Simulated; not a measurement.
`C[CH2][Zn][NH2]` + H₂ → `C[CH2][ZnH]` + NH₃ at 298.15 K and 1 bar (hydrogenolysis of a Zn–N bond).

Gas-phase electronic energies from the program, PBE0-D4/def2-TZVP geometries. CCSD(T)/CBS adds triple-zeta CCSD(T) − MP2 to the extrapolated MP2 energy (def2 sets, frozen cores). This one scheme is used for every species. Scalar relativity is left out up to krypton. One conformer a species, not always the lowest.

```tsv
species	CCSD(T)/CBS energy (Eh)	H − E (kJ/mol)	S (J/(mol·K))
`C[CH2][Zn][NH2]`	-1913.40675	254.9	348.3
H₂	-1.17544	35.1	130.4
`C[CH2][ZnH]`	-1858.07157	200.6	297.8
NH₃	-56.50880	100.5	192.4
```

H − E and S are ideal-gas, rigid-rotor, harmonic terms from PBE0-D4/def2-TZVP, for one conformer and one mirror image of each species. The MP2-based limit puts H₂ 0.8 mEh under its directly extrapolated value; such offsets cancel only in part. 1 Eh = 2625.50 kJ/mol, R = 8.31446 J/(mol·K).

Problem. By hand: ΔE, ΔH, ΔS and ΔG.

Solution. ΔE = (-1858.07157) + (-56.50880) − (-1913.40675) − (-1.17544) = 0.00182 Eh = 4.8 kJ/mol. Δ(H − E) = 200.6 + 100.5 − 254.9 − 35.1 = 11.1, so ΔH = 15.9 kJ/mol. ΔS = 297.8 + 192.4 − 348.3 − 130.4 = 11.5 J/(mol·K). ΔG = 15.9 − 298.15 × (11.5)/1000 = 12.5 kJ/mol.

Problem. By hand: the equilibrium constant, and the temperature at which ΔG would vanish if ΔH and ΔS stayed fixed.

Solution. log₁₀ K = −ΔG/(RT ln 10) = -2.2. ΔG = 0 at ΔH/ΔS = 1383 K, though so small a ΔS makes that figure unsure.

The number of gas molecules stays the same, so ΔS is small and ΔH decides. A doubt of 5 kJ/mol in ΔE shifts log₁₀ K by 0.9 here. Other conformers and mirror images would add mixing entropy, several J/(mol·K) or more a flexible species. Modes under 60 cm⁻¹, often nearly free rotors, make the harmonic entropy too high. These are equilibria of isolated gas molecules and say nothing of rates. Largest T1 diagnostic: 0.014 (customary marks: 0.02 for closed shells, 0.045 for open ones).

Wall times of runs on species here (2 to 11 atoms): PBE0-D4/def2-TZVP relaxation (4 runs), 0.15 to 53 s each; PBE0-D4/def2-TZVP vibrational analysis (4 runs), 0.15 s to 2.7 min each. They ran on 2 to 4 threads of various AMD EPYC and Arm Neoverse processors (where recorded). Some hosts were shared, and the program was a development build.
